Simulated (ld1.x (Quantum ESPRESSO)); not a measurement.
Pseudopotential generation for Yb: TM, LDA (PZ), scalar-relativistic.

ld1.x (Quantum ESPRESSO) 7.5 input, shortened:

```
&input
   title='Yb', zed=70., rel=1, dft='PZ', iswitch=3,
   config='[Xe] 4f14 5d0 6s2 6p0'
 /
 &inputp
   pseudotype=2, tm=.true., lloc=2,
   nlcc=.true., new_core_ps=.true., rcore=1.25
 /
4
6S  1  0   2.00   0.00  3.00  3.00  0.0
6P  2  1   0.00   0.00  3.80  3.80  0.0
4F  4  3  14.00   0.00  1.25  1.25  0.0
5D  3  2   0.00   0.00  2.40  2.40  0.0
 &test
   configts(1)='4f14 5d0 6s2 6p0'
 /
```

All-electron outer shells of the reference configuration (LDA (PZ), scalar-relativistic, ld1.x):

| shell | level (eV) | outermost node (bohr) | outermost maximum (bohr) |
| --- | --- | --- | --- |
| 5s | -55.09 | 0.58 | 1.07 |
| 5p | -27.58 | 0.62 | 1.24 |
| 6s | -4.08 | 1.46 | 3.20 |
| 4f | -3.24 | – | 0.49 |
| 6p | -1.16 | 1.81 | 4.66 |
| 5d | -0.83 | 0.70 | 2.12 |

Calculated quality:

- Cutoffs needed: 300 Ry and over 300 Ry (the cutoffs (Ry, on a coarse ladder) from which the occupation-weighted sum of valence levels, in a spherical-Bessel basis at the reference potential, stays within 10 and 1 mRy of its value at 400 Ry)
- Ghost test: ghost states, extra bound levels that the all-electron valence spectrum of the same l lacks: s at -29.3 eV, p at -2.76 eV; a true bound ghost makes a file unfit for plane-wave use (spherical-Bessel basis up to 400 Ry, 20 bohr box)
- Configuration tests: 2 of 9 tests not solved or not reliable; not counted: 4f13 5d0 6s2 6p0 (solver errors, printed error -2835 eV); 4f14 5d0 6s0 6p1 (solver errors, printed error -3001 eV)

Generation and tests took about 5.2 s on one core of a shared server CPU.
